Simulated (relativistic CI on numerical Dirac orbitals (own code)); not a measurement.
# Inner-shell lines of Rg92+

These numbers are calculated, not measured: Dirac-Coulomb-Breit CI, orbitals from a KLI potential per configuration, model QED (radiative potential, 1s self-energy scaled to tabulated hydrogen-like ionisation energies up to Z = 110 and extrapolated), unscaled Slater integrals (own radial code, finite nucleus).

Configuration list (outside the closed core 1s2 2s2 3s2 3p6): 2p⁶3d, 2p⁵3d², 2p⁵3d4s, 2p⁵3d4d. Levels of other configurations are missing.

The table holds the strongest lines. The upper levels have an inner-shell vacancy. Auger decay, open to those above the ionisation limit, is not computed, and radiative decays to configurations outside the model are missing too. Absolute energies can be off by a few tenths of a per cent, so close lines can change order. LS names give the leading component, which can be well under half, for lower levels too. Brackets number the levels in order of energy.

| E (eV) | Upper | Lower | A (s⁻¹) | gA (s⁻¹) |
| --- | --- | --- | --- | --- |
| 20913.4 | 2p⁵3d² ⁴F°7/2 [11] | 2p⁶3d ²D5/2 [2] | 7.24e+14 | 5.79e+15 |
| 21440.1 | 2p⁵3d² ²F°7/2 [26] | 2p⁶3d ²D5/2 [2] | 2.09e+15 | 1.67e+16 |
| 21473.6 | 2p⁵3d² ²F°7/2 [28] | 2p⁶3d ²D5/2 [2] | 4.82e+15 | 3.85e+16 |
| 21478.6 | 2p⁵3d² ²D°3/2 [20] | 2p⁶3d ²D3/2 [1] | 1.25e+16 | 4.99e+16 |
| 21488.8 | 2p⁵3d² ²F°5/2 [21] | 2p⁶3d ²D3/2 [1] | 1.32e+16 | 7.90e+16 |
| 21489.6 | 2p⁵3d² ²P°1/2 [22] | 2p⁶3d ²D3/2 [1] | 1.39e+16 | 2.78e+16 |
| 21494.5 | 2p⁵3d² ²P°3/2 [29] | 2p⁶3d ²D5/2 [2] | 2.70e+15 | 1.08e+16 |
| 21498.9 | 2p⁵3d² ²D°5/2 [30] | 2p⁶3d ²D5/2 [2] | 1.62e+16 | 9.74e+16 |
| 21504.8 | 2p⁵3d² ²P°3/2 [31] | 2p⁶3d ²D5/2 [2] | 1.03e+16 | 4.11e+16 |
| 27736.7 | 2p⁵3d4d ²D°5/2 [93] | 2p⁶3d ²D5/2 [2] | 1.10e+15 | 6.58e+15 |
| 27743.5 | 2p⁵3d4d ²D°3/2 [67] | 2p⁶3d ²D3/2 [1] | 2.21e+15 | 8.84e+15 |
| 27752.2 | 2p⁵3d4d ²P°1/2 [71] | 2p⁶3d ²D3/2 [1] | 3.88e+15 | 7.76e+15 |
| 27754.9 | 2p⁵3d4d ²D°3/2 [72] | 2p⁶3d ²D3/2 [1] | 2.24e+15 | 8.96e+15 |
| 27756.6 | 2p⁵3d4d ²F°7/2 [98] | 2p⁶3d ²D5/2 [2] | 1.51e+15 | 1.21e+16 |
| 27757.4 | 2p⁵3d4d ²F°5/2 [73] | 2p⁶3d ²D3/2 [1] | 3.60e+15 | 2.16e+16 |
| 27759.7 | 2p⁵3d4d ²P°3/2 [100] | 2p⁶3d ²D5/2 [2] | 4.00e+15 | 1.60e+16 |
| 27762.7 | 2p⁵3d4d ²D°5/2 [102] | 2p⁶3d ²D5/2 [2] | 2.29e+15 | 1.37e+16 |
| 27778.1 | 2p⁵3d4d ²F°7/2 [104] | 2p⁶3d ²D5/2 [2] | 2.12e+15 | 1.70e+16 |
| 27800.6 | 2p⁵3d4d ²F°7/2 [106] | 2p⁶3d ²D5/2 [2] | 8.38e+14 | 6.71e+15 |
| 27807.5 | 2p⁵3d4d ²D°5/2 [107] | 2p⁶3d ²D5/2 [2] | 1.14e+15 | 6.83e+15 |
| 31209.6 | 2p⁵3d² ⁴G°5/2 [109] | 2p⁶3d ²D3/2 [1] | 2.41e+15 | 1.45e+16 |
| 31222.2 | 2p⁵3d² ⁴F°5/2 [113] | 2p⁶3d ²D5/2 [2] | 1.43e+15 | 8.59e+15 |
| 31239.3 | 2p⁵3d² ²D°3/2 [110] | 2p⁶3d ²D3/2 [1] | 1.45e+16 | 5.81e+16 |
| 31247.7 | 2p⁵3d² ²D°5/2 [117] | 2p⁶3d ²D5/2 [2] | 8.28e+15 | 4.97e+16 |
| 31257.9 | 2p⁵3d² ²F°7/2 [118] | 2p⁶3d ²D5/2 [2] | 9.29e+15 | 7.43e+16 |
| 31264.0 | 2p⁵3d² ²P°3/2 [119] | 2p⁶3d ²D5/2 [2] | 9.24e+15 | 3.70e+16 |
| 31266.5 | 2p⁵3d² ²P°1/2 [111] | 2p⁶3d ²D3/2 [1] | 7.25e+15 | 1.45e+16 |
| 37824.6 | 2p⁵3d4d ²D°3/2 [134] | 2p⁶3d ²D3/2 [1] | 1.46e+15 | 5.85e+15 |
| 37836.8 | 2p⁵3d4d ²P°1/2 [135] | 2p⁶3d ²D3/2 [1] | 2.91e+15 | 5.82e+15 |
| 37840.0 | 2p⁵3d4d ⁴G°5/2 [136] | 2p⁶3d ²D3/2 [1] | 2.85e+15 | 1.71e+16 |
| 37849.7 | 2p⁵3d4d ²F°5/2 [137] | 2p⁶3d ²D3/2 [1] | 8.43e+14 | 5.06e+15 |
| 37859.9 | 2p⁵3d4d ²D°5/2 [152] | 2p⁶3d ²D5/2 [2] | 3.23e+15 | 1.94e+16 |
| 37863.8 | 2p⁵3d4d ²F°7/2 [154] | 2p⁶3d ²D5/2 [2] | 3.59e+15 | 2.87e+16 |
| 37865.9 | 2p⁵3d4d ²D°3/2 [138] | 2p⁶3d ²D3/2 [1] | 2.28e+15 | 9.11e+15 |
| 37868.4 | 2p⁵3d4d ²P°3/2 [155] | 2p⁶3d ²D5/2 [2] | 3.37e+15 | 1.35e+16 |

The calculation behind this took 0.42 s (wall time) on one thread (processor not recorded).
